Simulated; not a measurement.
The structure below was handed to an optimiser as a first guess. Cl2H4Si2 (intended: SMILES Cl[SiH2][SiH2]Cl), torsions set: Cl1-Si2-Si3-Cl4 = 0 deg; pre-relaxed with PBE0/def2-TZVP. The geometry shown is the pre-relaxed one.

```xyz
8

Cl     2.1176     1.1048    -1.0373
Si     1.1512    -0.2238     0.1973
Si    -1.1890     0.0216    -0.0105
Cl    -1.6310     1.4993    -1.3684
H      1.5824     0.0427     1.5926
H      1.5680    -1.5969    -0.1830
H     -1.8066    -1.2426    -0.4841
H     -1.7926     0.3951     1.2934
```
Charge 0, spin multiplicity 1.

Problem. Does this structure survive relaxation with frozen-core MP2/def2-TZVP, restricted, and what comes out?

Solution. After 4 energy evaluations the energy has fallen by 0.06 kcal/mol and the intended bonds are there. The end point (C2v): first-order saddle, 56i cm⁻¹. The set torsions now read 0°. The lowest imaginary mode moves mainly H6, H8, H5, H7. The symmetry of the start probably held the run here.
Displaced along the imaginary mode, the structure relaxes by a further 1.33 kcal/mol and now the bonds are those of the previous point (now against before: another conformation, Cl–Si–Si–Cl torsions 62° against 0°). The end point (C2): minimum. The set torsions now read -62°.

Final geometry:
```xyz
8

Cl     2.0964     0.3780    -1.4648
Si     1.1377    -0.1352     0.2860
Si    -1.1747    -0.0626    -0.1032
Cl    -1.6763     1.8704    -0.6124
H      1.5289     0.8293     1.3324
H      1.5750    -1.4926     0.6728
H     -1.5519    -0.9521    -1.2190
H     -1.9352    -0.4348     1.1078
```

Another start of this set ends 0.43 kcal/mol lower at this level (same bonds; that end against this one: another conformation, Cl–Si–Si–Cl torsions 180° against 62°; C2h). Bonds are judged by distance (1.2 times the sum of covalent radii, 1.32 for bridging hydrogen, 1.5 where pieces are held stiffly; atoms across a flat four-ring of two O, N, S or halogen bridges, and doubly bridged s-block atoms, are not joined).
